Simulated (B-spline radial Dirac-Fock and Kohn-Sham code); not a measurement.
## Th⁴⁺: photoemission with 2000 eV photons

System: Th⁴⁺, configuration [Xe] 4f14 5d10 6s2 6p6.

Level of theory: Dirac-Hartree-Slater photoionisation with all multipoles and Dirac-Fock thresholds; an atomic code on a B-spline grid. The asymmetry parameter β is from the dipole term alone. Kinetic energies are from the vacuum level.

| subshell | electrons | binding (eV) | kinetic (eV) | σ (kb) | β |
| --- | --- | --- | --- | --- | --- |
| 4s | 2 | 1380.3 | 619.7 | 19.9 | 1.66 |
| 4p1/2 | 2 | 1221.6 | 778.4 | 21.0 | 1.23 |
| 4p3/2 | 4 | 1017.8 | 982.2 | 70.6 | 1.25 |
| 4d3/2 | 4 | 762.9 | 1237.1 | 97.0 | 1.03 |
| 4d5/2 | 6 | 725.3 | 1274.7 | 141 | 1.20 |
| 4f5/2 | 6 | 388.8 | 1611.2 | 108 | 1.04 |
| 4f7/2 | 8 | 379.6 | 1620.4 | 136 | 1.04 |
| 5s | 2 | 342.1 | 1657.9 | 6.19 | 1.74 |
| 5p1/2 | 2 | 279.4 | 1720.6 | 6.30 | 1.57 |
| 5p3/2 | 4 | 233.1 | 1766.9 | 17.7 | 1.49 |
| 5d3/2 | 4 | 137.8 | 1862.2 | 17.9 | 1.26 |
| 5d5/2 | 6 | 130.9 | 1869.1 | 25.6 | 1.37 |
| 6s | 2 | 87.23 | 1912.8 | 1.40 | 1.75 |
| 6p1/2 | 2 | 66.48 | 1933.5 | 1.28 | 1.62 |
| 6p3/2 | 4 | 57.66 | 1942.3 | 3.41 | 1.53 |

Branching ratios of the spin-orbit partners (statistical value in brackets): 4p 3.36 (2.00), 4d 1.46 (1.50), 4f 1.26 (1.33), 5p 2.81 (2.00), 5d 1.43 (1.50), 6p 2.67 (2.00).

Values without a named source are computed, but for edge energies of neutral atoms, which are taken from tables.
